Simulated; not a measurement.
Program: an electronic-structure code.

The input (input.yaml):

```yaml
accuracy: low
crystal:
  lattice:
    - [5.105311, 0.0, 0.0]
    - [0.0, 5.105311, 0.0]
    - [0.0, 0.0, 22.22]
  atoms:
    - { symbol: Cu, position: [0.0, 0.0, 0.0450045] }
    - { symbol: Cu, position: [0.5, 0.0, 0.0450045] }
    - { symbol: Cu, position: [0.0, 0.5, 0.0450045] }
    - { symbol: Cu, position: [0.5, 0.5, 0.0450045] }
    - { symbol: Cu, position: [0.25, 0.25, 0.1262376] }
    - { symbol: Cu, position: [0.75, 0.25, 0.1262376] }
    - { symbol: Cu, position: [0.25, 0.75, 0.1262376] }
    - { symbol: Cu, position: [0.75, 0.75, 0.1262376] }
    - { symbol: Cu, position: [0.0, 0.0, 0.2074707] }
    - { symbol: Cu, position: [0.5, 0.0, 0.2074707] }
    - { symbol: Cu, position: [0.0, 0.5, 0.2074707] }
    - { symbol: Cu, position: [0.5, 0.5, 0.2074707] }
    - { symbol: Cu, position: [0.25, 0.25, 0.2887039] }
    - { symbol: Cu, position: [0.75, 0.25, 0.2887039] }
    - { symbol: Cu, position: [0.25, 0.75, 0.2887039] }
    - { symbol: Cu, position: [0.75, 0.75, 0.2887039] }
    - { symbol: Cu, position: [0.0, 0.0, 0.369937] }
    - { symbol: Cu, position: [0.5, 0.0, 0.369937] }
    - { symbol: Cu, position: [0.0, 0.5, 0.369937] }
    - { symbol: Cu, position: [0.5, 0.5, 0.369937] }
    - { symbol: Ge, position: [0.8173177, 0.6630854, 0.6322055] }
    - { symbol: H, position: [0.5350212, 0.6763016, 0.6092761] }
    - { symbol: H, position: [0.94688, 0.4122065, 0.6092761] }
    - { symbol: H, position: [0.9697526, 0.9007621, 0.6092761] }
    - { symbol: H, position: [0.8173177, 0.6630854, 0.7010623] }
basis:
  ecutwfc: 420.0
kpoints:
  mp_grid: { grid: [2, 2, 1] }
hamiltonian:
  xc: lda
  pseudopotentials: { kind: paw, paw: { folder: soft_1 } }
scf:
  occupations: { method: fermi_dirac, width: 0.15 }
  lower_state_search: "off"
  max_iter: 91
md:
  timestep: 0.5
  n_steps: 25
  ensemble: nve
  initial_velocities: zero
  seed: 415152
  initial_site_velocities:
    - { site: 20, velocity: [0.0, 0.0, -0.035477] }
    - { site: 21, velocity: [0.0, 0.0, -0.035477] }
    - { site: 22, velocity: [0.0, 0.0, -0.035477] }
    - { site: 23, velocity: [0.0, 0.0, -0.035477] }
    - { site: 24, velocity: [0.0, 0.0, -0.035477] }
  constraints: [{ sites: [0, 1, 2, 3] }]
  masses: [{ species: Cu, mass: 0.0 }]
```

Run as:

```bash
$ dft run input.yaml --threads 4 --pin off --max-ram 10240MiB --backend cpu --events-out ev --progress --plain --runs-dir out
```

Task: What does the program answer?

Result: The program refused the input.

```
Error: invalid value for `md.masses[].mass`: must be finite and > 0; got 0 u
```

Time and hardware: the LDA dynamics run behind this (25 atoms in its input) lasted 0.03 s of wall time on 4 threads of Intel Xeon Platinum 8259CL (Skylake/Cascade Lake). The host was shared, and the program was a development build.
